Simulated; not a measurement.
Reaction (formal hydrolysis of a C–I bond): `C/C(Cl)=C\I` + H₂O → `C/C(Cl)=C\O` + HI

Computed with an electronic-structure code on PBE0-D4/def2-TZVP structures; ΔE is electronic, products minus reactants. CCSD(T)/CBS is the MP2 limit (def2-TZVPP, def2-QZVPP) plus CCSD(T) − MP2 in def2-TZVPP, frozen cores. This one scheme is used for every species. Double bonds are as drawn, so ΔE can hold a change between cis and trans. Functionals use def2-TZVPP. Elements past krypton have def2 core potentials. For I outer-core shells are correlated without core-valence functions, which leaves a few kJ/mol of doubt a bond. One conformer a species, not always the lowest.

CCSD(T)/CBS gives +38.2 kJ/mol.

Another level gave +17.5 kJ/mol. Which?
A. CAM-B3LYP/def2-TZVPP
B. PBE0/def2-TZVPP
C. MP2/def2-TZVPP
D. PBE-D4/def2-TZVPP

B. PBE0 17.5, CAM-B3LYP 9.7, PBE-D4 22.5, MP2/def2-TZVPP 43.6 kJ/mol.

Largest T1 diagnostic among the species: 0.011.

The D4 term adds +8.0 kJ/mol with B3LYP and +4.2 kJ/mol with PBE0; it sums over pairs of atoms, weighted by their polarisabilities, and B3LYP, whose exchange is more repulsive, gets the larger term. At CCSD(T), def2-SVP lies −41.6 kJ/mol from the extrapolated value and def2-TZVPP −8.7 kJ/mol.

CCSD(T)/CBS has its own doubt, a few kJ/mol and more with outer-core shells, so smaller differences from it don't rank the levels.

B3LYP here is the variant with VWN-RPA as its local correlation; programs differ in this.

Wall times of runs on species here (2 to 10 atoms): PBE-D4/def2-TZVPP single point (4 runs), 0.25 to 2.3 s each; PBE0-D4/def2-TZVP vibrational analysis (4 runs), 0.8 s to 2 min each. They ran on 2 to 4 threads of Intel Xeon 6975P-C or Intel Xeon Platinum 8259CL (where recorded). Some hosts were shared, so the times are rough. The program was a development build.
